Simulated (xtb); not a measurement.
BrGe, charge +1, singlet, at a GFN2-xTB geometry (a state made from the parent by changing its charge); GFN2-xTB (xtb).

This input is right and runs as meant.

The xtb input:
```
$ xtb mol.xyz --gfn 2 --chrg 1 --uhf 0 --json

# file mol.xyz
2

Ge    -0.00000000    -0.00000000    -1.16424667
Br     0.00000000     0.00000000     1.06445410
```

It converges to -5.59472 Eh.

Edit:
```diff
-$ xtb mol.xyz --gfn 2 --chrg 1 --uhf 0 --json
+$ xtb mol.xyz --gfn 3 --chrg 1 --uhf 0 --json
```

**Question.** What happens when this is run?

**Answer.** --gfn 3 names no method. The program accepts it and gives the same energy as the correct input, -5.59472 Eh, so here the slip does no harm.

Edit:
```diff
-$ xtb mol.xyz --gfn 2 --chrg 1 --uhf 0 --json
+$ xtb mol.xyz --gfn 2 --chrg 1 --uhf 0 --solvent --json
```

**Question.** What happens when this is run?

**Answer.** An option is misspelt. The program ignores the option; the run is otherwise unchanged.

Edit:
```diff
-$ xtb mol.xyz --gfn 2 --chrg 1 --uhf 0 --json
+$ xtb mol.xyz --gfn 2 --json
+# file .CHRG
+2
+
```

**Question.** Predict the outcome of the edited job.

**Answer.** A .CHRG file left from another job sets the charge, as no --chrg was typed. The run ends without an error, but with the wrong result: -4.70252 Eh against -5.59472 Eh for the correct input (559.9 kcal/mol). Signs: gap 5.02 eV in place of 3.59 eV; gradient norm 0.091 Eh/bohr in place of 0.000 Eh/bohr.

Edit:
```diff
-$ xtb mol.xyz --gfn 2 --chrg 1 --uhf 0 --json
+$ xtb mol.xyz --gfn 2 --chrg 1 --uhf 0 --iterations 3 --json
```

**Question.** Predict the outcome of the edited job.

**Answer.** --iterations 3 is too few SCF cycles. The run doesn't converge: `-1- scf: Self consistent charge iterator did not converge`.
